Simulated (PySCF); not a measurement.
From one molecule to another.

First species: C8H14OSi.
SMILES: `C(=O)C(=C)[SiH2]C1CCCC1`

Second species: C6H10O2SSi.
SMILES: `C[S@@](=O)CC1=C([SiH3])OC=C1`

Levels: PBE0/pcSseg-1 for HOMO energy, LUMO energy and HOMO–LUMO gap. Geometries: GFN2-xTB. Each species is one conformer at its optimised geometry, gas phase, non-relativistic unless stated. Electronic properties by PySCF.

Dipoles, sizes and rotational constants follow the conformer. The torsions of the flexible species, by atom-mapped SMILES:
- `[CH3:1][S@@:2](=[O:3])[CH2:4][c:5]1[cH:6][cH:7][o:8][c:9]1[SiH3:10]`: C1–S2–C4–C5 66°, S2–C4–C5–C6 62°

The conformers of `C=C(C=O)[SiH2]C1CCCC1` aren't listed.

Values for the first species:

| Item | Value |
| --- | --- |
| HOMO energy | -7.56 eV |
| LUMO energy | -1.94 eV |
| HOMO–LUMO gap | 5.62 eV |

Estimate the same properties for the second species, and the change in each.

| property | first | second | second less first |
| --- | --- | --- | --- |
| HOMO energy | -7.56 eV | -6.54 eV | +1.02 eV |
| LUMO energy | -1.94 eV | -0.64 eV | +1.30 eV |
| HOMO–LUMO gap | 5.62 eV | 5.90 eV | +0.28 eV |

On the second:  GFN2-xTB frequencies show an imaginary mode (39i cm⁻¹), so this geometry is no minimum at that level.

Time and hardware: two timed runs behind this (PBE0/pcSseg-1 NMR shielding; inputs of 20 to 24 atoms) took 64 s of wall time each, on one thread of Arm Neoverse V1 or Intel Xeon Platinum 8488C. The hosts were shared, so the times are rough.
